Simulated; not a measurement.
Harmonic frequencies (cm⁻¹) at PBE0-D4/def2-TZVP from the program: 252, 466, 548, 718, 757, 945, 1109, 1204, 1254, 1382, 2064, 3185.

Which molecule is it?
A. `FB1C=CO1`
B. `OB1BC1`
C. `O=C=C(O)F`
D. `O=C1OC1F`

D.

Wall-clock times of runs on species here: PBE0-D4/def2-TZVP vibrational analysis (4 runs), 60 to 92 s each. They ran on 2 threads of Arm Neoverse V1 or Arm Neoverse V2. Shared hosts; development build.
